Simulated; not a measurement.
A trace of molecular dynamics of CH₁₀GeSi (13 atoms, charge 0, multiplicity 1).

Computed with RKS PBE0-D4/def2-SVP.

```json
{
  "ensemble": "NVE (velocity Verlet)",
  "starting velocities drawn for": "300 K",
  "seed": "3990"
}
```

```
time (fs)  T (K)  potential energy less start (eV)  conserved less start (meV/atom)
        0    300                             0.000                             0.00
        4    186                             0.163                             0.10
        8    233                             0.097                             0.10
       12    336                            -0.049                             0.19
       16    764                            -0.660                             0.02
       20   1176                            -1.245                             0.00
       24   1628                            -1.887                             0.04
       28   1924                            -2.307                             0.15
       32   2334                            -2.893                            -0.04
       36   2542                            -3.188                            -0.03
       40   2683                            -3.387                             0.04
       44   2694                            -3.403                             0.10
       48   2562                            -3.216                             0.05
       52   2421                            -3.016                             0.01
       56   2269                            -2.799                             0.04
       60   2151                            -2.631                             0.07
       64   2189                            -2.686                             0.06
       68   2334                            -2.893                            -0.01
       72   2414                            -3.005                             0.06
       76   2591                            -3.257                             0.05
       80   2645                            -3.333                             0.12
       84   2685                            -3.391                             0.01
       88   2555                            -3.206                             0.00
       92   2376                            -2.951                             0.03
       96   2213                            -2.718                             0.13
      100   2262                            -2.790                             0.02
```

**Question.** Is this trajectory sound?

**Answer.** The conserved energy stayed within 0.2 meV per atom of its start (net change 0.016 meV per atom), so the integration is sound. The kinetic energy rose, since the run started high on the potential surface and went downhill. It ends in pieces (CH4 + GeH6Si), so much of that is their flight and rotation, not heat. A run of 0.1 ps of so small a system gives no equilibrium averages. The orbitals stay closed-shell, which can raise the energy where a bond breaks towards radicals; this wasn't checked here. The time step was 0.5 fs.

Time of the run: 5.1 min on 4 threads of Arm Neoverse V1 (shared host), peak memory 0.28 GiB.
